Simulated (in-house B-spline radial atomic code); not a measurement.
Ionising Bh⁹⁺ with different functionals

Computed with an all-electron radial atomic-structure program (B-spline basis): four-component Dirac-Coulomb Hamiltonian, Fermi nucleus of rms radius 5.97332 fm, spin-restricted, spherical fractional occupations for the functionals, and exact exchange of hybrids averaged over the configuration. The ionisation energy is the difference of two self-consistent energies, [Rn] 5f12 → [Rn] 5f11, without Breit or QED terms; ε is the level of the shell that loses the electron (mean over j). The electron is taken from both j subshells in proportion to 2j + 1, so the result is a j average, not the step between ground levels.

```json
{"method": "B97-1", "rung": "global hybrid", "ΔSCF (eV)": "181.00", "-ε(5f) (eV)": "171.86"}
{"method": "HSE06", "rung": "range-separated hybrid", "ΔSCF (eV)": "181.03", "-ε(5f) (eV)": "172.09"}
{"method": "wB97X", "rung": "range-separated hybrid", "ΔSCF (eV)": "180.87", "-ε(5f) (eV)": "174.65"}
{"method": "LC-wPBE", "rung": "range-separated hybrid", "ΔSCF (eV)": "181.01", "-ε(5f) (eV)": "174.39"}
```

Among the functionals, which spreads more, the ΔSCF values or the orbital energies?

The orbital energies: ΔSCF values span about 0.17 eV and the orbital energies 2.79 eV; here energy differences depend much less on the functional than eigenvalues do.

How do they compare with the NIST value?

NIST lists 178 eV ± 2.2 (tabulated theory, ground level to ground level). Errors run from +2.87 to +3.03 eV; all lie within about twice that uncertainty, so the table can't rank the methods.

Time and hardware: 4 timed runs behind this took 2.5 to 11 s of wall time each, on one thread (processor not recorded).
